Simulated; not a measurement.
Energy profile

The step: CH₉FGe₂Si ([CH3][GeH]([F])[GeH2][SiH3]) → GeSiH₅F ([F][GeH2][SiH3]) + CH₄Ge ([CH3][GeH]); bonds formed: Ge1–F3; bonds broken: Ge1–Ge2, Ge2–F3 (atoms numbered as in the saddle structure below).

| atom | x (Å) | y (Å) | z (Å) |
| --- | --- | --- | --- |
| Ge1 | 0.5140 | 1.5576 | 0.8548 |
| Ge2 | -0.3669 | 0.2244 | -1.3354 |
| F3 | -1.2764 | 1.3385 | 0.0658 |
| H4 | -0.9028 | 0.9798 | -2.6041 |
| C5 | -1.5498 | -1.3477 | -1.2793 |
| H6 | -0.2121 | 2.2244 | 2.0477 |
| H7 | 1.2475 | 2.6367 | 0.0457 |
| Si8 | 1.7840 | -0.3592 | 1.4388 |
| H9 | -2.5900 | -1.0134 | -1.2722 |
| H10 | -1.3920 | -1.9540 | -2.1752 |
| H11 | -1.3591 | -1.9627 | -0.3999 |
| H12 | 2.8028 | -0.5465 | 0.3762 |
| H13 | 0.8550 | -1.5186 | 1.4646 |
| H14 | 2.4456 | -0.2596 | 2.7726 |

Electronic energies by CCSD(T) at an estimated basis limit (MP2 extrapolated from triple and quadruple zeta, plus CCSD(T) − MP2 in triple zeta), on PBE0-D4/def2-TZVP structures; CH₉FGe₂Si, closed shell; no counterpoise correction. Computed with an electronic-structure code (basis: def2-TZVPP and def2-QZVPP); correlated methods freeze the cores. Filled d shells of the heavier atoms are correlated. The def2 sets are not built for correlating such inner shells, so the correlated values are less sure here. Extrapolation: Hartree–Fock as exp(−7.88 √X), correlation as X^−2.97.

Problem. Give the profile in eV, counted from the start structure. (An estimate is asked for; the value comes from the calculation.)

Solution. By the calculation:
```
                                                                                                                                                          point     eV
                                                                                                                                                start structure  0.000
                                                                                                                                                         saddle  1.948
                                                                                                                                                  end structure  1.747
separated: GeSiH₅F (linked as [F][GeH2][SiH3]; Ge1, F3, H6, H7, Si8, H12, H13, H14; singlet) + CH₄Ge (linked as [CH3][GeH]; Ge2, H4, C5, H9, H10, H11; singlet)  2.233
```

T1 diagnostic: at most 0.014. The restricted Hartree–Fock reference is unstable towards an unrestricted one at one or more of these structures.

Losses and insertions of silylenes and their heavier kin drive the gas-phase chemistry of silicon and germanium vapour deposition.

For scale, one of the runs: CCSD(T)/def2-TZVPP, 326 basis functions (an equivalent command: `dft run in.yaml --threads 2 --backend cuda`). Hardware: 2 CPU threads and a share of one NVIDIA H100, shared host. Wall time 23 s; peak host memory 1.4 GiB.
